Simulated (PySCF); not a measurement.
Isomers of C6H14Si3, one GFN2-xTB conformer each. Single-point energies are computed at PBE0/pcSseg-1 (PySCF, gas phase, no added dispersion term), electronic only.

| SMILES | GFN2-xTB relative energy (kcal/mol) |
| --- | --- |
| C#C[SiH2][Si@](C)(C=C)C[SiH3] | 42.8 |
| [SiH3]C1([SiH3])[SiH2]C=C1C1CC1 | 0.0 |
| C#C[C@@H]1[SiH2]C[SiH2][C@H](C)[SiH2]1 | 5.9 |

Conformers: `[CH:1]#[C:2][SiH2:3][Si@:4]([CH3:5])([CH:6]=[CH2:7])[CH2:8][SiH3:9]` with C2–Si3–Si4–C5 -166°, Si3–Si4–C6–C7 114°, Si3–Si4–C8–Si9 -67°; `[SiH3:1][C:2]1([SiH3:3])[SiH2:4][CH:5]=[C:6]1[CH:7]1[CH2:8][CH2:9]1` with C5–C6–C7–C8 35°; `[CH:1]#[C:2][C@@H:3]1[SiH2:4][CH2:5][SiH2:6][C@H:7]([CH3:8])[SiH2:9]1` with C2–C3–Si4–C5 -70°, C3–Si4–C5–Si6 -56°, Si4–C5–Si6–C7 57°, C5–Si6–C7–C8 71°.

**Question.** What does PBE0/pcSseg-1 give for the same structures?

**Answer.** 
```
                                SMILES  PBE0/pcSseg-1 E (Eh)  PBE0/pcSseg-1 (kcal/mol)  GFN2-xTB (kcal/mol)  point group
C#C[C@@H]1[SiH2]C[SiH2][C@H](C)[SiH2]1           -1104.78595                       0.0                  5.9           C1
         C#C[SiH2][Si@](C)(C=C)C[SiH3]           -1104.75302                      20.7                 42.8           C1
       [SiH3]C1([SiH3])[SiH2]C=C1C1CC1           -1104.74833                      23.6                  0.0           Cs
```

GFN2-xTB puts [SiH3]C1([SiH3])[SiH2]C=C1C1CC1 lowest instead; measured from each level's own lowest isomer, the values differ by up to 23.6 kcal/mol ([SiH3]C1([SiH3])[SiH2]C=C1C1CC1: 0.0 against 23.6). As drawn, the lowest has a C≡C bond, which the highest lacks; the highest has a three-membered ring, a four-membered ring and a C=C bond outside aromatic rings, which the lowest lacks.

**Question.** Which frontier levels, dipoles and rotational constants go with these structures?

**Answer.** 
```json
{"SMILES": "C#C[C@@H]1[SiH2]C[SiH2][C@H](C)[SiH2]1", "HOMO (eV, PBE0/pcSseg-1)": "-7.26", "LUMO (eV)": "0.44", "dipole (D)": "0.56", "A, B, C (MHz)": "1145, 947.4, 743.6"}
{"SMILES": "C#C[SiH2][Si@](C)(C=C)C[SiH3]", "HOMO (eV, PBE0/pcSseg-1)": "-7.50", "LUMO (eV)": "-0.58", "dipole (D)": "1.27", "A, B, C (MHz)": "846.0, 792.3, 527.3"}
{"SMILES": "[SiH3]C1([SiH3])[SiH2]C=C1C1CC1", "HOMO (eV, PBE0/pcSseg-1)": "-6.72", "LUMO (eV)": "-0.38", "dipole (D)": "1.16", "A, B, C (MHz)": "1210, 754.3, 709.2"}
```

Cost: 3 timed runs behind this (PBE0/pcSseg-1 NMR shielding; inputs of 23 atoms) took 1.9 to 2.3 min of wall time each, on one thread of Arm Neoverse N1. The hosts were shared with other jobs, which can slow a run.
